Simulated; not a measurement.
The numbers below are computed, except where a source is named.
Ru, configuration [Kr] 4d7 5s1.

Level of theory: scalar-relativistic Kohn-Sham, BLYP, spin-polarised, spherical densities, finite nucleus; open shells are filled with parallel spins first (spin-orbit coupling, left out, can overturn this in heavy ions); Fermi nuclear charge, rms radius 4.4809 fm (a radial shooting solver on a logarithmic mesh with Libxc functionals).

Energy parts (eV):
part                       energy
total                 -123302.789
kinetic                127508.625
electron-nucleus      -297432.231
Hartree                 50266.961
exchange-correlation    -3646.144

Orbitals (lengths in bohr, moments of r in powers of bohr; r(max) is where P^2 peaks):
| orbital | occ. | eigenvalue (eV) | <r> | <1/r> | r(max) |
|---|---|---|---|---|---|
| 1s up | 1 | -21940.42 | 0.03344 | 45.87 | 0.02172 |
| 1s down | 1 | -21940.40 | 0.03344 | 45.87 | 0.02172 |
| 2s up | 1 | -3154.521 | 0.1457 | 10.37 | 0.1229 |
| 2s down | 1 | -3154.125 | 0.1457 | 10.37 | 0.1229 |
| 2p up | 3 | -2825.561 | 0.1269 | 10.06 | 0.09822 |
| 2p down | 3 | -2825.259 | 0.1269 | 10.06 | 0.09821 |
| 3s up | 1 | -555.0098 | 0.4028 | 3.594 | 0.3616 |
| 3s down | 1 | -554.7880 | 0.4028 | 3.593 | 0.3617 |
| 3p up | 3 | -446.9533 | 0.4032 | 3.422 | 0.3548 |
| 3p down | 3 | -446.7044 | 0.4031 | 3.422 | 0.3549 |
| 3d up | 5 | -273.0039 | 0.3843 | 3.194 | 0.3009 |
| 3d down | 5 | -272.6313 | 0.3842 | 3.194 | 0.3010 |
| 4s up | 1 | -76.8951 | 1.019 | 1.345 | 0.9145 |
| 4s down | 1 | -75.0626 | 1.017 | 1.350 | 0.9123 |
| 4p up | 3 | -46.9644 | 1.129 | 1.197 | 0.9828 |
| 4p down | 3 | -45.0257 | 1.127 | 1.201 | 0.9802 |
| 4d up | 5 | -5.7659 | 1.689 | 0.8129 | 1.214 |
| 5s up | 1 | -4.5964 | 3.305 | 0.3878 | 2.697 |
| 4d down | 2 | -3.8791 | 1.753 | 0.7967 | 1.213 |
| 5s down | 0 | -3.5775 | 3.526 | 0.3642 | 2.795 |

The highest occupied level is 4d down at -3.879 eV. Spin moment in Bohr magnetons: 4. For comparison, the ionisation energy in NIST's Atomic Spectra Database is 7.361 eV (measured). In exact Kohn-Sham theory the highest level is minus the ionisation energy, but local and semilocal functionals leave it too shallow, through self-interaction and a potential that decays too fast; potentials with the right tail come closer. The spin density at the nucleus is 11.81 e/bohr^3 (1s 0.03, 2s -0.68, 3s 0.35, 4s -1.64, 5s 13.75). The electron density at the nucleus is 1.125e+05 e/bohr^3 (large components only). Summed over all electrons, <r^2> = 52.86 bohr^2, which gives a Langevin (diamagnetic) susceptibility term of -41.9 x 10^-6 cm^3/mol. The density falls to 0.001 e/bohr^3 at r = 4.49 bohr.

The calculation behind this took 0.32 s of wall time on one thread (processor not recorded).
